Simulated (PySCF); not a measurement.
PySCF input file for Al(Cl)3(NH3) cation (AlCl₃H₃N), SMILES N.[Al]([Cl])([Cl])[Cl] (of its parts, which are bonded in the computed structure), charge +1, multiplicity 2, IEF-PCM-ωB97X/def2-SVP. The structure is a stationary point at r2SCAN-D4/def2-SVP. The spin state was assumed, not searched. The isomer is the one that the SMILES or the coordinates give; other isomers of the formula were not compared.

```python
import numpy as np
from pyscf import gto, scf, dft
from pyscf.solvent import pcm

mol = gto.M(
    atom='''
    Al    0.00000000   -0.00000000   -0.13726855
    Cl   -0.78539332    1.88519983    0.47268793
    Cl    2.02532760   -0.26242935    0.47268794
    Cl   -1.23993429   -1.62277048    0.47268793
    N     0.00000002   -0.00000001   -2.11169585
    H     0.34227938   -0.88354276   -2.51357419
    H     0.59403079    0.73819399   -2.51357419
    H    -0.93631013    0.14534874   -2.51357420
    ''',
    basis='def2-SVP',
    charge=1,
    spin=1,
    max_memory=1600,
    verbose=3,
)
mf = dft.UKS(mol, xc='wb97x').density_fit(auxbasis='def2-universal-jkfit')
mf.grids.level = 3
mf.conv_tol = 1e-9
mf.max_cycle = 100
mf.kernel()
fine, coarse = mf.grids, dft.Grids(mol).set(level=1).build(with_non0tab=True)
for _ in range(3):  # follow internal instabilities
    mf.grids = coarse
    mo, _, stable, _ = mf.stability(return_status=True, nroots=4)
    mf.grids = fine
    if stable:
        break
    mf.kernel(mf.make_rdm1(mo, mf.mo_occ))
res = {}
for name, eps in {'water': 78.355, 'ethanol': 24.852, 'diethylether': 4.24}.items():
    s = mf.PCM()
    s.with_solvent.method, s.with_solvent.eps, s.with_solvent.lebedev_order = 'IEF-PCM', eps, 29
    s.kernel(mf.make_rdm1())
    res[name] = (s.e_tot, eps, s.dip_moment(), s.mo_energy, s.converged)
    print(f'{name}: electrostatic solvation free energy {(s.e_tot - mf.e_tot) * 627.509474:.3f} kcal/mol')
```

Log of the run:

```

WARN: HOMO -0.421580919495657 >= LUMO -0.421580919495657

converged SCF energy = -1678.85707332392  <S^2> = 0.75230613  2S+1 = 2.0023048
<class 'pyscf.df.df_jk.DFUKS'> wavefunction has an internal instability
converged SCF energy = -1678.89038680362  <S^2> = 0.75842198  2S+1 = 2.0084043
<class 'pyscf.df.df_jk.DFUKS'> wavefunction is stable in the internal stability analysis

WARN: PCM is an experimental feature. It is still in testing.
Features and APIs may be changed in the future.

converged SCF energy = -1678.9966315103  <S^2> = 0.75741714  2S+1 = 2.0074034

WARN: System has nonzero charge 1; the dipole moment is origin-dependent.
Location of origin: [0. 0. 0.]

Dipole moment(X, Y, Z, Debye):  0.17308, -0.01360, -7.96444
water: electrostatic solvation free energy -66.670 kcal/mol

WARN: PCM is an experimental feature. It is still in testing.
Features and APIs may be changed in the future.

converged SCF energy = -1678.99330169383  <S^2> = 0.75745744  2S+1 = 2.0074436

WARN: System has nonzero charge 1; the dipole moment is origin-dependent.
Location of origin: [0. 0. 0.]

Dipole moment(X, Y, Z, Debye):  0.50063, -0.03244, -7.91200
ethanol: electrostatic solvation free energy -64.580 kcal/mol

WARN: PCM is an experimental feature. It is still in testing.
Features and APIs may be changed in the future.

converged SCF energy = -1678.97050487763  <S^2> = 0.75773791  2S+1 = 2.007723

WARN: System has nonzero charge 1; the dipole moment is origin-dependent.
Location of origin: [0. 0. 0.]

Dipole moment(X, Y, Z, Debye): -0.06073, -0.00202, -7.58679
diethylether: electrostatic solvation free energy -50.275 kcal/mol
```

The calculation finished and met its thresholds.
